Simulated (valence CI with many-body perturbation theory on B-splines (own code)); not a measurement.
E1 transitions of Es93+

Method: configuration interaction combined with many-body perturbation theory (CI+MBPT): four valence electrons over a frozen Dirac-Fock core [He], a basis of 11 s, 11 p, 9 d, 7 f, 5 g, 2 h, 1 i functions for each j, with the one-electron correlation potential Σ1, the two-electron term Σ2, the three-electron term Σ3, Breit, model QED; selected CI, second order for the rest (own B-spline code, finite nucleus).

The last digits are not significant, and no measured levels were compared; by estimate large intervals hold to a few tenths of a per cent, small ones and those within an open d or f shell to about a per cent. Among the levels kept, up to 390 cm⁻¹ of a level comes from second order outside the variational space, and about a tenth of that is noise between levels of different J, which matters for small intervals.

Lines 101 to 150 of 175 in falling wavelength, among levels below 2167.7 Ry, chosen from the strongest by gf and those to the six lowest levels. Wavelengths and rates use the calculated energies. Electric multipoles are in the length gauge, E1 and E2 with the static RPA response of the core. Weak lines are less certain than strong ones. Lines between different terms over intervals too small for the method are left out, as are lines whose strength nearly cancels. The highest levels of a list are the least certain.

Levels are named by their leading jj configuration (3d3/2^4 stands for four electrons in 3d with j = 3/2), which in mixed levels can hold well under half, so a name can repeat and another be missing. Letters in brackets count levels of one name in rising energy.

| λ vac (Å) | Upper | Lower | A (s⁻¹) | S (a.u.) |
| --- | --- | --- | --- | --- |
| 0.7880 | (2s^2 2p3/2 3s) J=2 | (2s^2 2p3/2^2) J=2 | 5.62e+14 | 6.79e-04 |
| 0.7873 | (2s^2 2p3/2 3s) J=1 | (2s^2 2p3/2^2) J=2 | 9.33e+14 | 6.74e-04 |
| 0.7077 | (2s 2p1/2^2 3d3/2) J=1 | (2s 2p1/2^2 2p3/2) J=1 | 6.86e+14 | 3.60e-04 |
| 0.7076 | (2s 2p1/2^2 3d3/2) J=2 | (2s 2p1/2^2 2p3/2) J=1 | 5.78e+13 | 5.05e-05 |
| 0.7023 | (2s 2p1/2^2 3d3/2) J=1 | (2s 2p1/2^2 2p3/2) J=2 | 1.46e+14 | 7.46e-05 |
| 0.7022 | (2s 2p1/2^2 3d3/2) J=2 | (2s 2p1/2^2 2p3/2) J=2 | 8.30e+14 | 7.09e-04 |
| 0.7019 | (2s^2 2p1/2 3d3/2) J=2 | (2s^2 2p1/2 2p3/2) J=2 | 7.88e+14 | 6.72e-04 |
| 0.7013 | (2s^2 2p1/2 3d3/2) J=2 | (2s^2 2p1/2 2p3/2) J=1 | 8.82e+13 | 7.51e-05 |
| 0.7008 | (2s^2 2p1/2 3d3/2) J=1 | (2s^2 2p1/2 2p3/2) J=2 | 1.41e+14 | 7.19e-05 |
| 0.7002 | (2s^2 2p1/2 3d3/2) J=1 | (2s^2 2p1/2 2p3/2) J=1 | 7.35e+14 | 3.74e-04 |
| 0.6996 | (2s^2 2p3/2 3d3/2) J=2 | (2s^2 2p3/2^2) J=2 | 6.02e+14 | 5.08e-04 |
| 0.6992 | (2s^2 2p3/2 3d3/2) J=3 | (2s^2 2p3/2^2) J=2 | 2.31e+14 | 2.73e-04 |
| 0.6989 | (2s^2 2p3/2 3d3/2) J=1 | (2s^2 2p3/2^2) J=2 | 9.40e+14 | 4.75e-04 |
| 0.6912 | (2s 2p1/2^2 3d5/2) J=2 | (2s 2p1/2^2 2p3/2) J=1 | 4.56e+15 | 3.72e-03 |
| 0.6874 | (2s 2p1/2^2 3p3/2) J=2 | (2s^2 2p1/2 2p3/2) J=2 | 8.88e+13 | 7.12e-05 |
| 0.6869 | (2s 2p1/2^2 3d5/2) J=3 | (2s 2p1/2^2 2p3/2) J=2 | 5.10e+15 | 5.72e-03 |
| 0.6868 | (2s 2p1/2^2 3p3/2) J=2 | (2s^2 2p1/2 2p3/2) J=1 | 7.78e+14 | 6.22e-04 |
| 0.6861 | (2s 2p1/2^2 3d5/2) J=2 | (2s 2p1/2^2 2p3/2) J=2 | 4.62e+14 | 3.68e-04 |
| 0.6860 | (2s^2 2p1/2 3d5/2) J=3 | (2s^2 2p1/2 2p3/2) J=2 | 5.11e+15 | 5.70e-03 |
| 0.6858 | (2s^2 2p1/2 3d5/2) J=2 | (2s^2 2p1/2 2p3/2) J=2 | 4.37e+14 | 3.48e-04 |
| 0.6853 | (2s^2 2p1/2 3d5/2) J=2 | (2s^2 2p1/2 2p3/2) J=1 | 3.89e+15 | 3.09e-03 |
| 0.5869 | (2s^2 2p3/2 3p1/2) J=2 | (2s 2p1/2^2 2p3/2) J=1 | 5.79e+12 | 2.89e-06 |
| 0.5802 | (2s 2p1/2 2p3/2 3s) J=2 [b] | (2s 2p1/2^2 2p3/2) J=1 | 2.36e+13 | 1.14e-05 |
| 0.5788 | (2s 2p1/2 2p3/2 3s) J=2 [a] | (2s 2p1/2^2 2p3/2) J=2 | 1.11e+14 | 5.31e-05 |
| 0.5777 | (2s 2p1/2 2p3/2 3s) J=1 [b] | (2s 2p1/2^2 2p3/2) J=1 | 1.63e+14 | 4.67e-05 |
| 0.5777 | (2s 2p1/2 2p3/2 3s) J=3 | (2s 2p1/2^2 2p3/2) J=2 | 2.07e+14 | 1.38e-04 |
| 0.5777 | (2s 2p1/2 2p3/2 3s) J=0 | (2s 2p1/2^2 2p3/2) J=1 | 1.99e+14 | 1.90e-05 |
| 0.5776 | (2s 2p1/2 2p3/2 3s) J=1 [a] | (2s 2p1/2^2 2p3/2) J=2 | 1.71e+14 | 4.87e-05 |
| 0.5773 | (2s 2p1/2 2p3/2 3s) J=2 [c] | (2s 2p1/2^2 2p3/2) J=1 | 1.58e+14 | 7.52e-05 |
| 0.5773 | (2s 2p1/2 2p3/2 3s) J=1 [c] | (2s 2p1/2^2 2p3/2) J=1 | 4.32e+13 | 1.23e-05 |
| 0.5773 | (2s^2 2p1/2 3s) J=1 | (2s^2 2p1/2^2) J=0 | 1.81e+14 | 5.16e-05 |
| 0.5765 | (2s 2p1/2 2p3/2 3s) J=2 [b] | (2s 2p1/2^2 2p3/2) J=2 | 8.83e+13 | 4.18e-05 |
| 0.5747 | (2s^2 2p3/2 3s) J=2 | (2s^2 2p1/2 2p3/2) J=2 | 1.23e+14 | 5.77e-05 |
| 0.5743 | (2s^2 2p3/2 3s) J=1 | (2s^2 2p1/2 2p3/2) J=2 | 2.00e+14 | 5.62e-05 |
| 0.5743 | (2s^2 2p3/2 3s) J=2 | (2s^2 2p1/2 2p3/2) J=1 | 1.16e+14 | 5.40e-05 |
| 0.5740 | (2s^2 2p3/2 3s) J=1 | (2s^2 2p1/2 2p3/2) J=1 | 4.61e+13 | 1.29e-05 |
| 0.5621 | (2s 2p1/2 2p3/2 3p1/2) J=1 [a] | (2s^2 2p1/2 2p3/2) J=2 | 1.93e+14 | 5.08e-05 |
| 0.5619 | (2s 2p1/2 2p3/2 3p1/2) J=2 [a] | (2s^2 2p1/2 2p3/2) J=2 | 5.38e+12 | 2.36e-06 |
| 0.5618 | (2s 2p1/2 2p3/2 3p1/2) J=1 [a] | (2s^2 2p1/2 2p3/2) J=1 | 5.49e+14 | 1.44e-04 |
| 0.5615 | (2s 2p1/2 2p3/2 3p1/2) J=2 [a] | (2s^2 2p1/2 2p3/2) J=1 | 1.32e+15 | 5.78e-04 |
| 0.5613 | (2p1/2^2 2p3/2 3p1/2) J=2 | (2s 2p1/2^2 2p3/2) J=1 | 1.49e+15 | 6.51e-04 |
| 0.5613 | (2p1/2^2 2p3/2 3p1/2) J=1 | (2s 2p1/2^2 2p3/2) J=1 | 5.03e+14 | 1.32e-04 |
| 0.5612 | (2s 2p1/2 2p3/2 3p1/2) J=3 | (2s^2 2p1/2 2p3/2) J=2 | 1.94e+15 | 1.18e-03 |
| 0.5610 | (2s 2p1/2^2 3p1/2) J=1 | (2s^2 2p1/2^2) J=0 | 2.00e+15 | 5.23e-04 |
| 0.5592 | (2s 2p1/2 2p3/2 3p1/2) J=2 [b] | (2s^2 2p1/2 2p3/2) J=2 | 1.22e+15 | 5.28e-04 |
| 0.5588 | (2s 2p1/2 2p3/2 3p1/2) J=2 [b] | (2s^2 2p1/2 2p3/2) J=1 | 2.41e+14 | 1.04e-04 |
| 0.5581 | (2s 2p1/2 2p3/2 3p1/2) J=1 [b] | (2s^2 2p1/2 2p3/2) J=2 | 5.98e+14 | 1.54e-04 |
| 0.5581 | (2s 2p1/2 2p3/2 3p1/2) J=2 [c] | (2s^2 2p1/2 2p3/2) J=2 | 7.02e+14 | 3.01e-04 |
| 0.5579 | (2p1/2^2 2p3/2 3p1/2) J=2 | (2s 2p1/2^2 2p3/2) J=2 | 1.51e+15 | 6.48e-04 |
| 0.5579 | (2p1/2^2 2p3/2 3p1/2) J=1 | (2s 2p1/2^2 2p3/2) J=2 | 2.52e+15 | 6.49e-04 |

Time and hardware: the run behind this took 3.3 min on one thread of Arm Neoverse V2. The host was shared with other jobs.
